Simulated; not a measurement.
`CC[SiH2][SbH2]` + `N[SiH2]F` → `N[SiH2][SbH2]` + `CC[SiH2]F`  (redistribution)

Program: an electronic-structure code. Geometries: PBE0-D4/def2-TZVP. ΔE: electronic, gas phase. CCSD(T)/CBS adds triple-zeta CCSD(T) − MP2 to the extrapolated MP2 energy (def2 sets, frozen cores). This one scheme is used for every species. Functionals use def2-TZVPP. def2 core potentials past Kr. For Sb outer-core shells are correlated without core-valence functions, which leaves a few kJ/mol of doubt a bond. One conformer a species, not always the lowest.

```
         level  ΔE (kcal/mol)
        B2PLYP            6.0
MP2/def2-QZVPP            7.1
```

What does CCSD(T)/CBS give? (Estimate.)

The program gave: +6.7 kcal/mol. The listed levels differ from it by -0.7, 0.4 kcal/mol.

Largest T1 diagnostic among the species: 0.013.

In def2-TZVPP, CCSD(T) changes the Hartree–Fock value by +1.5 kcal/mol (the triples alone add +0.3 kcal/mol) and MP2 changes it by +1.9 kcal/mol.

CCSD(T)/CBS has its own doubt, a few kJ/mol and more with outer-core shells, so smaller differences from it don't rank the levels.

Wall times of runs on species here: PBE0-D4/def2-TZVP vibrational analysis (3 runs), 43 s to 2.5 min each. They ran on 2 threads of AMD EPYC 7R13 or Arm Neoverse V1 (where recorded), plus one NVIDIA H100 GPU for one of the runs. Some shared hosts and GPUs; development build.
